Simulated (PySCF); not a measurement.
B(Cl)(OH)2(NH3) (BClH5NO2), SMILES N.OB(O)Cl (of its parts, which are bonded in the computed structure), neutral, multiplicity 1. Geometry optimised at PBE-D3(BJ)/def2-SVP. The structure was generated by enumeration; whether it is a known compound was not checked. The values are those of a single conformer.

Method: PBE-D3(BJ)/def2-SVP in PySCF.

Harmonic wavenumbers (cm⁻¹): 99, 209, 250, 284, 324, 344, 366, 450, 527, 626, 788, 812, 931, 1044, 1121, 1228, 1278, 1536, 1555, 3367, 3497, 3513, 3765, 3775. Rotational constants (GHz): 4.576, 2.857, 2.731; symmetry number 1.

Task: Work out the zero-point energy and the ideal-gas rigid-rotor harmonic-oscillator thermochemistry at 298.15 K and 1 atm.

Result: ZPE = ½ Σ hcν = ½ × 31687 cm⁻¹ = 189.53 kJ/mol. H − E(el) = 210.53 kJ/mol. Entropy in J/(mol K): translation 165.84, rotation 111.30, vibration 62.36, total 339.50. G − E(el) = 109.31 kJ/mol. Cp = 110.08 J/(mol K). Modes under 150 cm⁻¹ make the vibrational entropy uncertain.
